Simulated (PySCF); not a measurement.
Bonds (- single, = double, # triple, : aromatic): C1-N2, N2-C3, N2-C4, C4:C5, C5:C6, C6:C7, C7:C8, C8:C9, C9-O10, C9:C4. C1 carries H11, H12, H13; C3 carries H14, H15, H16; C5 carries H17; C6 carries H18; C7 carries H19; C8 carries H20. Formal charges: O10 -1.

Total charge -1.

Geometry: PBE0-D3(BJ)/def2-SVP; GIAO absolute shieldings from PySCF, gas phase, non-relativistic, averaged over equivalent atoms.

At PBE0/pcSseg-1 (220 basis functions, 88 s wall time (78 s CPU) on 1 thread of an Arm Neoverse N1, shared host):
```csv
atoms,σ (ppm)
C9,6.9
C4,38.9
C5,51.5
C7,54.0
C8,58.7
C6,85.0
C1/C3,141.1
N2,212.8
O10,-8.8
H17,24.68
H19,24.86
H20,25.45
H18,26.10
H11/H12/H13/H14/H15/H16,28.58
```

Question: What do these become at wB97X-D/pcSseg-1?

Answer: 
```
                  atoms  σ at wB97X-D/pcSseg-1  change
                     C9                    4.2    -2.7
                     C4                   38.3    -0.6
                     C5                   49.4    -2.1
                     C7                   51.9    -2.1
                     C8                   58.9    +0.2
                     C6                   85.3    +0.3
                  C1/C3                  140.9    -0.2
                     N2                  216.9    +4.1
                    O10                    4.3   +13.1
                    H17                  24.75   +0.07
                    H19                  24.95   +0.09
                    H20                  25.52   +0.07
                    H18                  26.25   +0.15
H11/H12/H13/H14/H15/H16                  28.72   +0.14
```

The largest change is at O10 (oxygen bonded to C). Cost: 220 basis functions, 100 s wall time on 1 thread of an Arm Neoverse N1, shared host. The order of the carbon signals is the same at both levels.
